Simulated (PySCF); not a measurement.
PySCF input (MN15/def2-TZVPD):

```python
from pyscf import gto, scf, dft

mol = gto.M(
    atom='''
    N     0.89819675   -0.79076357   -0.08377368
    C    -0.28056431   -0.22367917    0.05090285
    O    -0.63522249    0.98571426    0.03683495
    H     1.57052150   -0.02489384   -0.21783311
    H    -1.09273298   -0.98340020    0.20415215
    ''',
    basis='def2-tzvpd',
    charge=-1,
    spin=0,
    verbose=4,
)

mf = dft.RKS(mol, xc='mn15').density_fit(auxbasis='def2-universal-jkfit')
mf.grids.level = 4
mf.conv_tol = 1e-9
mf.max_cycle = 100
mf.max_memory = 1500
mf.kernel()
if not mf.converged:
    mf = mf.newton()
    mf.kernel(mf.make_rdm1())
mf.analyze()
```

Output:

```
PySCF version 2.14.0

[INPUT] verbose = 4
[INPUT] num. atoms = 5
[INPUT] num. electrons = 24
[INPUT] charge = -1
[INPUT] spin (= nelec alpha-beta = 2S) = 0
[INPUT] symmetry False subgroup None
[INPUT] Mole.unit = angstrom
[INPUT] Symbol           X                Y                Z      unit          X                Y                Z       unit  Magmom
[INPUT]  1 N      0.898196750000  -0.790763570000  -0.083773680000 AA    1.697345863474  -1.494326576583  -0.158309311647 Bohr   0.0
[INPUT]  2 C     -0.280564310000  -0.223679170000   0.050902850000 AA   -0.530189706228  -0.422692371070   0.096192445460 Bohr   0.0
[INPUT]  3 O     -0.635222490000   0.985714260000   0.036834950000 AA   -1.200396534264   1.862729988478   0.069607967312 Bohr   0.0
[INPUT]  4 H      1.570521500000  -0.024893840000  -0.217833110000 AA    2.967855507741  -0.047042539789  -0.411644918762 Bohr   0.0
[INPUT]  5 H     -1.092732980000  -0.983400200000   0.204152150000 AA   -2.064966059480  -1.858357048843   0.385791651241 Bohr   0.0

nuclear repulsion = 63.6254742432681
number of shells = 50
number of NR pGTOs = 181
number of NR cGTOs = 132
basis = def2-tzvpd
ecp = {}

******** <class 'pyscf.df.df_jk.DFRKS'> ********
method = DFRKS
initial guess = minao
damping factor = 0
level_shift factor = 0
DIIS = <class 'pyscf.scf.diis.CDIIS'>
diis_start_cycle = 1
diis_space = 8
diis_damp = 0
SCF conv_tol = 1e-09
SCF conv_tol_grad = None
SCF max_cycles = 100
direct_scf = False
XC library pyscf.dft.libxc version 7.1.2
    S. Lehtola, C. Steigemann, M. J. T. Oliveira, and M. A. L. Marques,  SoftwareX 7, 1–5 (2018)
XC functionals = mn15
    H. S. Yu, X. He, S. L. Li, and D. G. Truhlar,  Chem. Sci. 7, 5032–5051 (2016)
    H. S. Yu, X. He, S. L. Li, and D. G. Truhlar,  Chem. Sci. 7, 5032–5051 (2016)
radial grids:
    Treutler-Ahlrichs [JCP 102, 346 (1995); DOI:10.1063/1.469408] (M4) radial grids

becke partition: Becke, JCP 88, 2547 (1988); DOI:10.1063/1.454033
pruning grids: <function nwchem_prune>
grids dens level: 4
symmetrized grids: False
atomic radii adjust function: <function treutler_atomic_radii_adjust>
small_rho_cutoff = 0
Set gradient conv threshold to 3.16228e-05
Initial guess from minao.
tot grids = 116160
******** <class 'pyscf.df.df.DF'> ********
auxbasis = def2-universal-jkfit
init E= -169.360770062142
  HOMO = -0.3191785415938  LUMO = -0.0245085496414497  gap/eV = 8.01838
cycle= 1 E= -169.017002737768  delta_E= 0.344  |g|= 0.93  |ddm|= 1.77
  HOMO = 0.134563740475276  LUMO = 0.226822265009485  gap/eV = 2.51048
cycle= 2 E= -168.687436922844  delta_E= 0.33  |g|= 1.64  |ddm|= 4.57
[...]
cycle= 11 E= -169.19220182776  delta_E= -1.19e-10  |g|= 2.83e-06  |ddm|= 0.000241
  HOMO = -0.0526950772593792  LUMO = 0.215199801493295  gap/eV = 7.28979
Extra cycle  E= -169.192201827763  delta_E= -3.13e-12  |g|= 2.65e-06  |ddm|= 2.96e-05
converged SCF energy = -169.192201827763
**** SCF Summaries ****
Total Energy =                        -169.192201827763085
Nuclear Repulsion Energy =              63.625474243268066
One-electron Energy =                 -362.500585274617436
Two-electron Energy =                  129.682909203586291
Two-electron Coulomb Energy =          151.338426917055443
DFT Exchange-Correlation Energy =      -21.655517713469166
HOMO-LUMO gap [eV] =                     7.289790958520114
**** MO energy ****
MO #1   energy= -18.5460433113567  occ= 2
MO #2   energy= -13.8320784541802  occ= 2
MO #3   energy= -9.89823994618927  occ= 2
MO #4   energy= -0.816484229007948 occ= 2
MO #5   energy= -0.662847468278304 occ= 2
MO #6   energy= -0.39465674874133  occ= 2
MO #7   energy= -0.256661738785547 occ= 2
MO #8   energy= -0.250941670681074 occ= 2
MO #9   energy= -0.205341955081824 occ= 2
MO #10  energy= -0.105640823226693 occ= 2
MO #11  energy= -0.0671861934471784 occ= 2
MO #12  energy= -0.0526950772593792 occ= 2
MO #13  energy= 0.215199801493295  occ= 0
MO #14  energy= 0.239852529838162  occ= 0
MO #15  energy= 0.256742683376303  occ= 0
MO #16  energy= 0.268923424617183  occ= 0
MO #17  energy= 0.279502102469532  occ= 0
MO #18  energy= 0.296141572524957  occ= 0
MO #19  energy= 0.319952715705597  occ= 0
MO #20  energy= 0.330054564648366  occ= 0
MO #21  energy= 0.384299775102959  occ= 0
MO #22  energy= 0.393413689299444  occ= 0
MO #23  energy= 0.407490667873527  occ= 0
MO #24  energy= 0.414136863424024  occ= 0
MO #25  energy= 0.452094725749401  occ= 0
MO #26  energy= 0.475961861331796  occ= 0
MO #27  energy= 0.478697810329976  occ= 0
MO #28  energy= 0.485103763838254  occ= 0
MO #29  energy= 0.528256979241004  occ= 0
MO #30  energy= 0.546233909049379  occ= 0
MO #31  energy= 0.554732138611136  occ= 0
MO #32  energy= 0.566944393700677  occ= 0
MO #33  energy= 0.569421526733258  occ= 0
MO #34  energy= 0.588154216736782  occ= 0
MO #35  energy= 0.632659802963023  occ= 0
MO #36  energy= 0.635907921344617  occ= 0
MO #37  energy= 0.675488714020867  occ= 0
MO #38  energy= 0.676943141681689  occ= 0
MO #39  energy= 0.695370125373851  occ= 0
MO #40  energy= 0.702910823014826  occ= 0
MO #41  energy= 0.732602854855898  occ= 0
MO #42  energy= 0.769090179973528  occ= 0
MO #43  energy= 0.782209905295397  occ= 0
MO #44  energy= 0.792841613988567  occ= 0
MO #45  energy= 0.797351915311528  occ= 0
MO #46  energy= 0.815645987406176  occ= 0
MO #47  energy= 0.909423453910966  occ= 0
MO #48  energy= 0.917671746718686  occ= 0
MO #49  energy= 0.939798718649148  occ= 0
MO #50  energy= 0.941812328179684  occ= 0
MO #51  energy= 0.955751306584998  occ= 0
MO #52  energy= 1.01501250043183   occ= 0
MO #53  energy= 1.06579970594765   occ= 0
MO #54  energy= 1.07477117378767   occ= 0
MO #55  energy= 1.12437428216325   occ= 0
MO #56  energy= 1.14107825768104   occ= 0
MO #57  energy= 1.15448573699012   occ= 0
MO #58  energy= 1.21309859513841   occ= 0
MO #59  energy= 1.26898289349262   occ= 0
MO #60  energy= 1.33302934203479   occ= 0
MO #61  energy= 1.39009570507368   occ= 0
MO #62  energy= 1.50585522539741   occ= 0
MO #63  energy= 1.5770040780348    occ= 0
MO #64  energy= 1.592159242416     occ= 0
MO #65  energy= 1.75033321510089   occ= 0
MO #66  energy= 1.76348534587296   occ= 0
MO #67  energy= 1.79348443098367   occ= 0
MO #68  energy= 1.84739396749993   occ= 0
MO #69  energy= 1.92739349032693   occ= 0
MO #70  energy= 2.0022250111585    occ= 0
MO #71  energy= 2.0038474790211    occ= 0
MO #72  energy= 2.08526126428242   occ= 0
MO #73  energy= 2.15634843108275   occ= 0
MO #74  energy= 2.1818172391516    occ= 0
MO #75  energy= 2.23013755855242   occ= 0
MO #76  energy= 2.27983533959666   occ= 0
MO #77  energy= 2.33870401183286   occ= 0
MO #78  energy= 2.34873322643895   occ= 0
MO #79  energy= 2.38192760647397   occ= 0
MO #80  energy= 2.50347641687735   occ= 0
MO #81  energy= 2.57965390322105   occ= 0
MO #82  energy= 2.61714922612785   occ= 0
MO #83  energy= 2.62785927354913   occ= 0
MO #84  energy= 2.69412178166348   occ= 0
MO #85  energy= 2.82992428387893   occ= 0
MO #86  energy= 3.02788054131964   occ= 0
MO #87  energy= 3.03015817127619   occ= 0
MO #88  energy= 3.06679771296263   occ= 0
MO #89  energy= 3.08376878347071   occ= 0
MO #90  energy= 3.18808281988922   occ= 0
MO #91  energy= 3.21880639314272   occ= 0
MO #92  energy= 3.23753840682534   occ= 0
MO #93  energy= 3.31919363287437   occ= 0
MO #94  energy= 3.32828357340131   occ= 0
MO #95  energy= 3.41840673936623   occ= 0
MO #96  energy= 3.44968129539848   occ= 0
MO #97  energy= 3.46860558457476   occ= 0
MO #98  energy= 3.534878347748     occ= 0
MO #99  energy= 3.6816657065748    occ= 0
MO #100 energy= 3.69831834046396   occ= 0
MO #101 energy= 3.89757365616911   occ= 0
MO #102 energy= 3.92955143396065   occ= 0
MO #103 energy= 4.04059850195958   occ= 0
MO #104 energy= 4.29386868813915   occ= 0
MO #105 energy= 4.34428205104649   occ= 0
MO #106 energy= 4.53384108347041   occ= 0
MO #107 energy= 4.64464084845829   occ= 0
```
